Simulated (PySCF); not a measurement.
Excited states between 380 and 750 nm. Vertical TDDFT excitations of isolated species (PySCF; the level stands beside each; core orbitals frozen in the response), one conformer each, no solvent.

1. `O=S(=O)(Cl)C(F)=C(F)F`
2. `Cc1nncnc1F`
3. `C[SiH2]/N=C\C#N`
4. `CC(F)F`
5. `C=C/C=C(\C)C=O`
6. `Cc1pcpc(F)p1`
7. `CC(=C=S)C(F)(F)F`
8. `C/C=C1C=C\1OC`

Q: For which of them does the calculation put a singlet between 380 and 750 nm?

A: 7.

1. (B3LYP/def2-SVPD on a GFN2-xTB geometry) 239 nm (f 0.030); 220 nm (f 0.004); 193 nm (f 0.019); 193 nm (f 0.007); 188 nm (f 0.027).
2. (CAM-B3LYP/def2-SVPD on a GFN2-xTB geometry) 351 nm (f 0.004); 285 nm (f 0.000); 219 nm (f 0.099); 207 nm (f 0.001); 204 nm (f 0.000). No computed singlet lies in the visible range (380 to 750 nm); the lowest, at 351 nm, stands 0.27 eV above its violet end (3.26 eV); a Tamm–Dancoff triplet lies at 442 nm, without intensity as long as spin–orbit coupling is left out.
3. (CAM-B3LYP/def2-SVPD on a GFN2-xTB geometry) 341 nm (f 0.002); 200 nm (f 0.000); 198 nm (f 0.330); 182 nm (f 0.012); 178 nm (f 0.008). No computed singlet lies in the visible range (380 to 750 nm); the lowest, at 341 nm, stands 0.37 eV above its violet end (3.26 eV); a Tamm–Dancoff triplet lies at 412 nm, without intensity as long as spin–orbit coupling is left out.
4. (PBE0/def2-SVPD on a GFN2-xTB geometry) 134 nm (f 0.015); 123 nm (f 0.107); 119 nm (f 0.001); 116 nm (f 0.011); 115 nm (f 0.024).
5. (PBE0/def2-SVPD on a GFN2-xTB geometry) 369 nm (f 0.000); 276 nm (f 0.529); 201 nm (f 0.013); 198 nm (f 0.001); 196 nm (f 0.000). No computed singlet lies in the visible range (380 to 750 nm); the lowest, at 369 nm, stands 0.10 eV above its violet end (3.26 eV); a Tamm–Dancoff triplet lies at 519 nm, without intensity as long as spin–orbit coupling is left out.
6. (wB97X-D/def2-SVPD on a GFN2-xTB geometry) 341 nm (f 0.013); 312 nm (f 0.004); 300 nm (f 0.020); 294 nm (f 0.000); 289 nm (f 0.010). No computed singlet lies in the visible range (380 to 750 nm); the lowest, at 341 nm, stands 0.37 eV above its violet end (3.26 eV); a Tamm–Dancoff triplet lies at 478 nm, without intensity as long as spin–orbit coupling is left out.
7. (wB97X-D/def2-SVPD on a GFN2-xTB geometry) 520 nm (f 0.000); 224 nm (f 0.023); 210 nm (f 0.000); 190 nm (f 0.021); 176 nm (f 1.093). S1 lies in the visible range (380 to 750 nm), at 520 nm, dark in the vertical dipole picture (f under 0.0005); light of that wavelength is green, and its complementary colour is purple; a Tamm–Dancoff triplet lies at 597 nm, without intensity as long as spin–orbit coupling is left out.
8. (B3LYP/def2-SVPD on a PBE0-D3(BJ)/def2-SVP geometry) 281 nm (f 0.035); 272 nm (f 0.000); 239 nm (f 0.002); 225 nm (f 0.000); 213 nm (f 0.006).

Wall time of the runs: TDDFT PBE0/def2-SVPD (2 runs, 8 to 15 atoms), 6.4 to 28 s each; TDDFT wB97X-D/def2-SVPD (2 runs, 11 to 12 atoms), 40 to 41 s each; TDDFT CAM-B3LYP/def2-SVPD (2 runs, 12 atoms), 40 to 56 s each; TDDFT B3LYP/def2-SVPD (2 runs, 9 to 15 atoms), 43 to 83 s each. They ran on one thread of Arm Neoverse N1 or Arm Neoverse V1 (where recorded). Each time covers all that its run computed. Some hosts were shared with other jobs, which can slow a run.
